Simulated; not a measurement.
A nudged elastic band was laid between two geometries of BrH + CH6SSi (11 atoms, charge 0, multiplicity 1).

Computed with RKS PBE0-D4/def2-SVP.

```json
{"movable images": "7", "climbing image": "yes", "spring": "5.0 eV/Å²", "optimiser": "quadratic models (default)", "start path": "through a guess of the saddle point", "force threshold": "0.03 eV/Å", "iteration limit": "60", "end points": "relaxed"}
```

Initial state:

```xyz
11
Properties=species:S:1:pos:R:3
Si -0.862 -0.469 -0.077
S 0.912 -1.707 0.183
H -1.948 -1.293 -0.686
H -1.312 0.004 1.265
C -0.341 0.936 -1.189
H 1.784 0.015 1.436
Br 2.069 1.266 2.112
H 0.411 -2.437 1.204
H -1.201 1.591 -1.400
H 0.441 1.537 -0.700
H 0.047 0.558 -2.148
```

Final state:

```xyz
11
Properties=species:S:1:pos:R:3
Si -0.980 0.537 0.589
S 1.935 -2.092 -0.180
H -1.368 -0.899 0.699
H -2.138 1.389 0.985
C -0.330 0.969 -1.101
H 1.963 -1.190 0.827
Br 0.609 0.900 2.137
H 0.915 -2.767 0.390
H -1.133 0.856 -1.848
H 0.031 2.008 -1.130
H 0.495 0.290 -1.367
```

(1) Which bonds break or form, and what moves?

(2) What energy profile does the band end with?

(3) What is the geometry of the highest image?

(4) What are the harmonic wavenumbers there?

## Answers

(1) Bonds broken: Si1–S2, H6–Br7. Bonds formed: Si1–Br7, S2–H6. BrH + CH6SSi becomes CH5BrSi + H2S.

(2) It converged. The highest image is number 3 of 0 to 8, 1.17 eV above the first end and 1.43 eV above the last; the last end lies 0.26 eV below the first. A vibrational analysis at the climbing image gives one clearly imaginary mode, 278i cm⁻¹: a first-order saddle point. The orbitals stay closed-shell, which can raise the energy where a bond breaks towards radicals; this wasn't checked here.

```csv
image,path coordinate (Å),energy (eV),Si1–S2 (Å),H6–Br7 (Å),Si1–Br7 (Å)
0,0.00,0.00,2.18,1.45,4.05
1,0.80,0.05,2.18,1.46,3.83
2,1.60,0.47,2.25,1.55,3.20
3,2.40,1.17,2.48,2.10,2.67
4,3.13,0.72,3.04,2.30,2.37
5,3.86,0.02,3.57,2.48,2.27
6,4.59,-0.21,3.94,2.77,2.25
7,5.31,-0.25,3.94,2.85,2.25
8,6.04,-0.26,4.00,2.82,2.25
```

(3) 
```xyz
11
Properties=species:S:1:pos:R:3
Si -0.633 -0.062 0.230
S 1.037 -1.901 0.272
H -1.512 -1.135 -0.373
H -1.413 0.306 1.443
C -0.341 1.138 -1.170
H 1.799 -0.982 1.019
Br 1.404 1.003 1.595
H 0.485 -2.472 1.366
H -1.246 1.195 -1.796
H -0.069 2.129 -0.783
H 0.488 0.781 -1.802
```

(4) 278i, 53, 108, 164, 195, 216, 259, 467, 483, 529, 664, 732, 793, 857, 943, 1051, 1129, 1256, 1414, 1421, 2067, 2119, 2249, 2714, 3061, 3164, 3200 cm⁻¹.

Time of the run: 8.5 min on 2 threads of Intel(R) Xeon(R) Platinum 8488C (Sapphire Rapids) (shared host), peak memory 0.32 GiB.
